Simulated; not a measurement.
Program: an electronic-structure code. Geometries: PBE0-D4/def2-TZVP. ΔE: electronic, gas phase. CCSD(T)/CBS is the MP2 limit (def2-TZVPP, def2-QZVPP) plus CCSD(T) − MP2 in def2-TZVPP, frozen cores. This one scheme is used for every species. Functionals use def2-TZVPP. def2 core potentials past Kr. For Sn outer-core shells are correlated without core-valence functions, which leaves a few kJ/mol of doubt a bond. One conformer a species, not always the lowest.

`FBN[CH2][SnH3]` + `N=C=O` → `O=C=NBF` + `N[CH2][SnH3]`  (ligand exchange at a B–N bond)

`FBN[CH2][SnH3]`:

```xyz
12

F    -2.116    1.085   -1.247
B    -1.246    1.717   -0.448
N    -0.009    1.135   -0.191
C     0.467   -0.135   -0.693
Sn    0.623   -1.636    0.867
H    -1.549    2.770    0.030
H     0.622    1.620    0.426
H     1.439   -0.027   -1.180
H    -0.234   -0.503   -1.442
H     1.364   -3.061    0.282
H     1.574   -0.978    2.129
H    -0.935   -1.988    1.467
```

`N=C=O`:

Cartesian coordinates in Å:
```
N 0.448 -0.611 -0.113
C -0.041 0.490 -0.013
O -0.386 1.597 0.039
H -0.021 -1.476 0.088
```

`O=C=NBF`:

Cartesian coordinates in Å:
```
O 0.507 -2.397 0.856
C 0.116 -1.381 0.461
N -0.375 -0.363 0.048
B -0.111 0.975 -0.331
F -1.119 1.714 -0.748
H 0.982 1.452 -0.286
```

`N[CH2][SnH3]`:

Cartesian coordinates in Å:
```
N -0.773 -1.389 -0.172
C 0.480 -0.680 0.038
Sn 0.079 1.428 0.257
H -1.202 -1.122 -1.049
H -0.625 -2.391 -0.207
H 0.922 -1.007 0.982
H 1.241 -0.823 -0.742
H -0.957 1.909 -1.019
H 1.526 2.337 0.166
H -0.691 1.737 1.748
```

| level | ΔE (kJ/mol) |
| --- | --- |
| LDA (SPW92) | 38.0 |
| PBE0-D4 | 28.5 |

**Question.** What does CCSD(T)/CBS give? (Best estimate.)

**Answer.** The calculation gave: +29.0 kJ/mol. The listed levels differ from it by 9.0, -0.5 kJ/mol.

**Question.** What do rigid-rotor, harmonic-oscillator terms from PBE0-D4/def2-TZVP frequencies (298.15 K, 1 bar) make of the CCSD(T)/CBS value? (Estimate.)

**Answer.** Computed: ΔZPE = +2.4 kJ/mol, ΔH = +31.4 kJ/mol, ΔS = 10 J/(mol·K), ΔG = +28.3 kJ/mol. Modes under 50 cm⁻¹ make the entropy rough.

Largest T1 diagnostic among the species: 0.018.

Leaving LDA and LC-ωPBE aside and taking each functional with its dispersion term where it has one, the values, not all of them listed here, spread over 7.9 kJ/mol, from B97M-V to PBE-D4. LDA lies +9.0 kJ/mol from PBE without D4. From BLYP to BHLYP (50 % exact exchange), in def2-TZVPP and without D4, ΔE moves by −3.6 kJ/mol. The D4 term adds +3.3 kJ/mol with B3LYP and +1.9 kJ/mol with PBE0; it sums over pairs of atoms, weighted by their polarisabilities, and B3LYP, whose exchange is more repulsive, gets the larger term.

B3LYP here is the variant with VWN-RPA as its local correlation; programs differ in this.

CCSD(T)/CBS has its own doubt, a few kJ/mol and more with outer-core shells, so smaller differences from it don't rank the levels.

Wall times of runs on species here (4 to 12 atoms): PBE0-D4/def2-TZVPP single point (4 runs), 1.1 to 6.5 s each; PBE-D4/def2-TZVPP single point (4 runs), 1.2 to 5.5 s each; B97M-V/def2-TZVPP single point (4 runs), 3.7 to 13 s each; PBE0-D4/def2-TZVP relaxation (4 runs), 13 to 98 s each; MP2/def2-QZVPP single point (2 runs), 18 to 55 s each; PBE0-D4/def2-TZVP vibrational analysis (4 runs), 16 s to 3.5 min each. They ran on 2 to 4 threads of various AMD EPYC and Arm Neoverse processors (where recorded). Some hosts were shared, so the times are rough. The program was a development build.
